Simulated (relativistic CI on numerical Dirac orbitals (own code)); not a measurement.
## What each ingredient does to the levels of Hs+

Base calculation: Dirac-Coulomb-Breit CI, KLI orbitals optimised for each configuration, model QED, valence Slater integrals scaled by 0.85, P86 correlation energy added to each configuration.

CI space (outside the closed core [Rn] 5f14): 6d5 7s2, 6d6 7s, 6d7, 6d5 7s 7p, 6d6 7p, 6d4 7s2 7p, 6d4 7s2 6f, 6d6 7d, 6d5 7s 8s, 6d6 6f, 6d4 7s2 8s, 6d6 8s. Double excitations out of closed p, d and f shells are left out; levels of such configurations are missing from the list, as are those of other unlisted configurations, and high levels can miss mixing partners.

Variants: (1) Slater integrals left unscaled; (2) valence Slater integrals scaled by 0.75; (3) QED terms removed; (4) only the first 3 configurations. Shifts of the energy above 6d5 7s2 6S_5/2, in cm⁻¹, for the lowest level and the first level of each name with at least 55 % of one term (blank where a level changes its place among those of its configuration and J or its character, or is not in the variant):

| Level | Base | Δ(1) | Δ(2) | Δ(3) | Δ(4) |
| --- | --- | --- | --- | --- | --- |
| 6d5 7s2 6S_5/2 | 0.0 | 0.0 | 0.0 | 0.0 | 0.0 |
| 6d6 7s 6D_9/2 | 10303.5 | -209.2 | +227.0 | +352.2 | -404.9 |
| 6d5 7s2 4G_11/2 | 19091.8 | +2047.0 | -1298.9 | -21.7 | -228.1 |
| 6d6 7s 6D_1/2 | 22255.5 | +499.3 | -272.9 | +249.8 | -310.5 |
| 6d5 7s 7p 8P°_5/2 | 23998.7 | -5617.5 | +3708.4 | +214.6 |  |
| 6d5 7s2 4D_1/2 | 26677.0 | +1255.8 | -710.1 | +15.0 | -153.2 |
| 6d6 7s 4H_13/2 | 31793.5 | +2401.1 | -1439.0 | +326.5 | -422.1 |
| 6d5 7s2 2I_13/2 | 34859.5 | +3304.1 | -2015.1 | -67.2 | -333.8 |
| 6d6 7s 4D_1/2 | 40280.5 | +3360.7 | -2068.5 | +281.2 | -72.6 |

Correlation outside the listed configurations is missing or only estimated: errors of thousands of cm⁻¹ between configurations and terms are usual at this charge. Rates and lifetimes follow the computed energies and can be off by large factors. The fine structure of a lone outer electron comes out too small, for d and f at times inverted, and misplaced configurations move strength between like terms.

Ionisation energy from the two ground configurations alone: base 16.83 eV; Slater integrals left unscaled 16.48 eV; valence Slater integrals scaled by 0.75 17.07 eV; QED terms removed 16.87 eV. The NIST ASD value (semi-empirical) is 18.2 eV. The gap of more than 2 % comes from missing correlation, or from a tabulated value that is itself an estimate.

LS names give the leading component of a level, which can be under half, so a name can repeat, a term be missing and a line seem to break the LS rules.

Run times: 5 timed runs behind this took 0.38 to 2 s of wall time each (median 2 s), on one thread of Intel Xeon 6975P-C (Granite Rapids). The hosts were shared, so the times are rough.
